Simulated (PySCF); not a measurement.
Ga2(mu-OMe)2(Cl)4 (C2H6Cl4Ga2O2), SMILES C[O][Ga]([Cl])[Cl].[Cl][Ga]([O]C)[Cl] (of the two monomers; the molecule is their bridged dimer), neutral, multiplicity 1. Atoms are numbered in the order given.

```xyz
16

Ga     0.0000     0.0000     1.4579
Ga     0.0000     0.0000    -1.4579
O     -1.1228     0.5279     0.0000
C     -2.0767     1.5980     0.0000
H     -1.9258     2.2218     0.8937
H     -3.0952     1.1820     0.0000
H     -1.9258     2.2218    -0.8937
Cl     0.6200     1.7490     2.5268
Cl    -0.6200    -1.7490     2.5268
O      1.1228    -0.5279     0.0000
C      2.0767    -1.5980     0.0000
H      1.9258    -2.2218    -0.8937
H      1.9258    -2.2218     0.8937
H      3.0952    -1.1820     0.0000
Cl     0.6200     1.7490    -2.5268
Cl    -0.6200    -1.7490    -2.5268
```
Charge 0, spin multiplicity 1.

Coordinates come from a r2SCAN-D4/def2-SVP optimisation. The isomer is the one that the SMILES or the coordinates give; other isomers of the formula were not compared. The values are those of a single conformer.

Two levels are set side by side: PBE/pcSseg-1 (PySCF) and PBE0/pcSseg-1 (PySCF). GIAO shifts against H2O (¹⁷O), HCl (³⁵Cl), TMS (¹H), TMS (¹³C) at the same level; non-relativistic, no solvent, atoms listed together averaged. Without spin–orbit terms, shifts of atoms bonded to Cl or Br come out too high at both levels. Differences are taken from unrounded values.

```
quantity                                PBE0   PBE  PBE minus PBE0
-------------------------------------  -----  ----  --------------
δ(¹⁷O) of O3, O10 (ppm)                 50.2  74.0            23.8
δ(¹³C) of C4, C11 (ppm)                 58.1  59.3             1.2
δ(³⁵Cl) of Cl8, Cl9, Cl15, Cl16 (ppm)  -19.6  15.1            34.6
```

Rough cost on one machine, each run with all the roots and properties that it gave: PBE0 against PBE within a factor of 2.
